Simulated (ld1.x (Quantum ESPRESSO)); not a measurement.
Cutoff test, Bk (Z = 97), TM semilocal

Bk (Z = 97), norm-conserving Troullier–Martins (semilocal form), made with ld1.x (Quantum ESPRESSO) 7.5 (PBE, scalar-relativistic). Core [Rn], reference 5f9 6d0 7s2 7p0. Waves: 7p (bound, empty): rc 4.20 bohr; 6d (bound, empty): rc 2.50 bohr; 5f (bound): rc 1.10 bohr; 7s (bound): rc 4.40 bohr. Local part: the s channel. Core correction: a·sin(br)/r model core inside 0.65 bohr.

The pseudo-atom Hamiltonian at the reference potential is diagonalised in spherical Bessel functions j_l(qr) that vanish at 20 bohr, with q² up to the cutoff. All-electron valence levels (Ry): 7p -0.0656, 6d -0.0659, 5f -0.2629, 7s -0.2894.

Question: How do the lowest levels (Ry) of each channel move with the cutoff, and are there ghosts?

Answer:

| cutoff (Ry) | p #1 | d #1 | f #1 | f #2 | s #1 | Σ f·Δε (mRy) |
| --- | --- | --- | --- | --- | --- | --- |
| 8 | -0.0654 | -0.0584 | 0.0811 | 0.1995 | -0.2893 | 3095.8 |
| 21 | -0.0654 | -0.0658 | 0.0811 | 0.1991 | -0.2894 | 3095.5 |
| 45 | -0.0654 | -0.0659 | 0.0810 | 0.1975 | -0.2894 | 3094.9 |
| 80 | -0.0654 | -0.0659 | -0.0305 | 0.0815 | -0.2894 | 2091.0 |
| 140 | -0.0654 | -0.0659 | -0.2540 | 0.0812 | -0.2894 | 79.6 |
| 260 | -0.0654 | -0.0659 | -0.2628 | 0.0812 | -0.2894 | 0.3 |
| 400 | -0.0654 | -0.0659 | -0.2629 | 0.0812 | -0.2894 | 0.0 |

Result: no extra level below or beside the all-electron valence levels (p, d, f, s tested); the semilocal form is local in each channel, so this says nothing of the separable form that plane-wave codes build from it; 10 mRy is reached at 180 Ry and 1 mRy at 200 Ry.

Its largest configuration-test error is -4042 meV.

Cost: the run behind this took 1.9 s of wall time on one thread (processor not recorded).
